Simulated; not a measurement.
Bi, 83 electrons, occupied as [Hg] 6p3 (the NIST ground configuration). Calculated with a radial shooting solver on a logarithmic mesh with Libxc functionals: scalar-relativistic Kohn-Sham, PBE, spin-polarised, spherical densities, finite nucleus; open shells are filled with parallel spins first (spin-orbit coupling, left out, can overturn this in heavy ions); Fermi nuclear charge, rms radius 5.5211 fm.

Radial electron density D(r) = 4 pi r^2 rho(r):

r (bohr)  D(r) (e/bohr)   spin D(r)
0.001317          19.31  -0.0000988
0.001785          28.97   -0.000139
0.002439          42.65   -0.000180
0.003332          60.30   -0.000189
0.004516          80.19  -0.0000846
0.006169          100.0    0.000339
0.008428          113.7     0.00150
0.01142           115.9     0.00406
0.0156            108.0     0.00903
0.02132           103.3      0.0164
0.02889           118.4      0.0228
0.03947           148.5      0.0202
0.05392           155.8     0.00366
0.07308           131.1    -0.00656
0.09984           128.8      0.0192
0.1364            148.6      0.0372
0.1848            114.5    0.000637
0.2525            84.62      0.0349
0.345             100.4      0.0619
0.4676            70.99    -0.00472
0.6388            34.16       0.156
0.8727            25.61       0.115
1.183             16.12     -0.0622
1.616             7.184       0.513
2.207             3.402        1.23
2.992             1.658        1.11
4.087            0.5651       0.487
5.583            0.1127       0.108
7.567           0.01201      0.0119
10.34         0.0004321    0.000432

D(r) has 4 maxima, at r = 0.0104, 0.0490, 0.135, 0.345 bohr, and minima at 0.0203, 0.0871, 0.247 bohr, inside which lie 1.88, 11.01, 30.12 electrons.

Timing: the run behind this needed 0.43 s (wall time) on one thread of Arm Neoverse N1. The host was shared, so the time is rough.
